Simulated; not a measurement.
Two isomers of C3H9BO: A = `CCB(C)O`, B = `BC(C)(C)O`.

Program: an electronic-structure code. Geometries: PBE0-D4/def2-TZVP. ΔE: electronic, gas phase. CBS: MP2 limit from def2 TZ/QZ plus the TZ coupled-cluster correction, frozen cores. DFT in def2-TZVPP. B3LYP here is the variant with VWN-RPA as its local correlation; programs differ in this. One conformer a species, not always the lowest. Close contacts that the SMILES don't draw, and that count in the energies: O···B 1.66 Å in `BC(C)(C)O`.

Question: Which isomer does CCSD(T)/CBS put lower? Give the gap. (Best estimate.)

Answer: the program gave: A, by 253.3 kJ/mol.

Question: Give E(B) − E(A) in kJ/mol with B3LYP-D4, PBE0-D4, PBE-D4, CCSD/def2-TZVPP, BLYP-D4, MP2/def2-TZVPP, HF/def2-TZVPP. (Best estimate.)

Answer: the program gave: B3LYP-D4 256.5, PBE0-D4 251.0, PBE-D4 243.0, CCSD/def2-TZVPP 256.6, BLYP-D4 249.8, MP2/def2-TZVPP 251.9, HF/def2-TZVPP 278.3. None reverses the order clearly.

Question: Does the order hold for the free energy at 298.15 K (harmonic terms from PBE0-D4)? (Best estimate.)

Answer: Computed: Yes: G(B) − G(A) = +255.0 kJ/mol, for one conformer each. Modes under 60 cm⁻¹, often nearly free rotors, make the harmonic entropy too high.

Largest T1 diagnostic: 0.011.

Leaving LDA and LC-ωPBE aside and taking each functional with its dispersion term where it has one, the values, not all of them listed here, spread over 25.3 kJ/mol, from revPBE-D4 to BHLYP-D4. LDA lies −8.9 kJ/mol from PBE without D4. In def2-TZVPP, CCSD(T) changes the Hartree–Fock value by −27.3 kJ/mol (the triples alone add −5.7 kJ/mol) and MP2 changes it by −26.3 kJ/mol.

Wall times of runs on species here (14 atoms): LC-wPBE/def2-TZVPP single point, 1.1 s; BLYP-D4/def2-TZVPP single point (2 runs), 0.95 to 2.4 s each; PBE0-D4/def2-TZVPP single point (2 runs), 1.2 to 3 s each; BHLYP-D4/def2-TZVPP single point (2 runs), 1.2 to 3.1 s each; PBE0-D4/def2-TZVP relaxation (2 runs), 11 to 35 s each; CCSD(T)/def2-TZVPP single point (2 runs), 64 s to 4.1 min each. They ran on 4 threads of AMD EPYC 9R45 or Arm Neoverse V2. The hosts were shared with other jobs. The program was a development build.
